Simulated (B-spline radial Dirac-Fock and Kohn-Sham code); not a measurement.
**Cf⁵⁺: L2-M45M45 lines in intermediate coupling**

System: californium as Cf⁵⁺, configuration [Rn] 5f7, inside a Watson sphere of charge -5 and radius 1.8 Å (a model of the Madelung potential; inside it an electron's potential energy is raised by 40.0 eV).

Input of the calculation (task.json; shells as n, l, electrons):

```json
{"items": [{
  "Z": 98,
  "q": 5,
  "cfg": [[1, 0, 2], [2, 0, 2], [2, 1, 6], [3, 0, 2], [3, 1, 6], [3, 2, 10], [4, 0, 2], [4, 1, 6], [4, 2, 10], [4, 3, 14], [5, 0, 2], [5, 1, 6], [5, 2, 10], [5, 3, 7], [6, 0, 2], [6, 1, 6]],
  "A": 251,
  "rrms": 5.8435,
  "watson": [-5, 1.8],
  "do": ["binding", "quiet", "double"]
}]}
```

Run with: `python xray_run.py task.json out`

Model: relaxed Dirac-Fock hole states (ΔSCF) with Breit and QED corrections and a finite nucleus. Program: a radial atomic solver. The two-hole levels come from diagonalising the Coulomb interaction among the jj configurations; intensities are independent-particle Coulomb rates. Kinetic energies are from the vacuum level. The model has no electron correlation. Open outer shells are spectators and are not coupled to the holes.

```tsv
kinetic energy (eV)	J	leading jj holes (weight)	leading LS term (weight)
15953.7	0	M4M4 (1.00)	³P0 (0.56)
15986.5	2	M4M4 (1.00)	³F2 (0.64)
16211.8	4	M4M5 (1.00)	¹G4 (0.83)
16212.8	1	M4M5 (1.00)	³P1 (1.00)
16219.1	2	M4M5 (1.00)	³P2 (0.51)
16232.5	3	M4M5 (1.00)	³F3 (1.00)
16427.1	0	M5M5 (1.00)	¹S0 (0.56)
16455.3	2	M5M5 (1.00)	¹D2 (0.49)
16466.9	4	M5M5 (1.00)	³F4 (0.83)
```

The intensity is shared as follows: 16211.8 eV 67.4 %, 15986.5 eV 17.8 %, 16232.5 eV 8.3 %, 15953.7 eV 1.8 %, 16455.3 eV 1.5 %, 16219.1 eV 1.3 %, 16212.8 eV 1.0 %, 16466.9 eV 0.7 %, 16427.1 eV 0.1 %.

The strongest line, by its leading LS label ¹G4, lies at 16211.8 eV. The mean weight of the leading component is 1.00 in jj and 0.71 in LS coupling, so jj labels describe these levels better.
